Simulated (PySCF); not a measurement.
Input for PySCF:
```python
from pyscf import gto, scf, mcscf
import numpy

mol = gto.Mole()
mol.atom = '''
    Ge    0.020430    0.628445    0.669663
    O     0.842366    1.586493   -0.615923
    H     1.125239    2.473744   -0.411400
    N    -0.232909   -0.873464   -0.334254
    C    -0.888754   -2.022673    0.245078
    C     0.147952   -1.097885   -1.705514
    H    -1.801640   -2.276108   -0.306528
    H    -0.232197   -2.900516    0.231568
    H    -1.156048   -1.802448    1.280233
    H     0.842674   -1.941587   -1.787659
    H    -0.728414   -1.316524   -2.326319
    H     0.632887   -0.201153   -2.079335
'''
mol.basis = 'sto-3g'
mol.charge = 0
mol.spin = 0
mol.verbose = 4
mol.build()

mf = scf.RHF(mol)
mf.kernel()
mc = mcscf.CASSCF(mf, 3, 2)
mc.fix_spin_(ss=0.0)
mc.kernel()
occ = numpy.linalg.eigvalsh(mc.fcisolver.make_rdm1(mc.ci, mc.ncas, mc.nelecas))[::-1]
ss = mc.fcisolver.spin_square(mc.ci, mc.ncas, mc.nelecas)[0]
print('natural occupations', occ.round(4), ' <S^2>', round(ss, 4))
```

Question: What number of basis functions does CASSCF(2,3)/STO-3G (PySCF) give?

Answer: 45

Question: Give the SCF-reference Mulliken (on the basis functions themselves) charges in atom order at the level CASSCF(2,3)/STO-3G.

Answer: Ge1 0.62, O2 -0.48, H3 0.16, N4 -0.46, C5 -0.08, C6 -0.09, H7 0.05, H8 0.05, H9 0.06, H10 0.05, H11 0.05, H12 0.08

Question: Predict the SCF-reference dipole moment from CASSCF(2,3)/STO-3G.

Answer: 0.67 D

Question: Give the SCF-reference HOMO-LUMO gap at the level CASSCF(2,3)/STO-3G.

Answer: 12.53 eV

Question: What is the computed total energy (CASSCF(2,3)/STO-3G)?

Answer: -2258.2466 Eh

Question: Predict the natural occupations of the active orbitals from CASSCF(2,3)/STO-3G.

Answer: 1.96, 0.03, 0.01
